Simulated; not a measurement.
All-electron atom: Rn3+ in [Hg] 6p2 7p1 (not the ground configuration). Calculated with a radial shooting solver on a logarithmic mesh with Libxc functionals: scalar-relativistic Kohn-Sham, r2SCAN, spin-polarised, spherical densities, finite nucleus; open shells are filled with parallel spins first (spin-orbit coupling, left out, can overturn this in heavy ions); meta-GGA in the generalised Kohn-Sham scheme; Fermi nuclear charge, rms radius 5.6915 fm.

Unscreened Slater integrals over Kohn-Sham orbitals (hartree). They are taken over the spin-up orbitals.

F0(7p,7p): 0.19997
F2(7p,7p): 0.11316
F0(7p,6p): 0.24345
F2(7p,6p): 0.075138
G0(7p,6p): 0.013684
G2(7p,6p): 0.019789
F0(7p,6s): 0.24898
G1(7p,6s): 0.024811
F0(7p,5d): 0.25974
F2(7p,5d): 0.040364
G1(7p,5d): 0.0095355
G3(7p,5d): 0.0096377
F0(6p,6p): 0.42906
F2(6p,6p): 0.23701
F0(6p,6s): 0.46272
G1(6p,6s): 0.29626
F0(6p,5d): 0.51885
F2(6p,5d): 0.17824
G1(6p,5d): 0.061667
G3(6p,5d): 0.056428
F0(6s,6s): 0.51061
F0(6s,5d): 0.59872
G2(6s,5d): 0.11501
F0(5d,5d): 0.84205
F2(5d,5d): 0.44491
F4(5d,5d): 0.30036

Derived for the open shells (J is the average intra-shell exchange parameter used in DFT+U). 6p: J = F2/5 = 0.04740 hartree. 7p: J = F2/5 = 0.02263 hartree.

Run time: the calculation behind this took 0.35 s on one thread (processor not recorded).
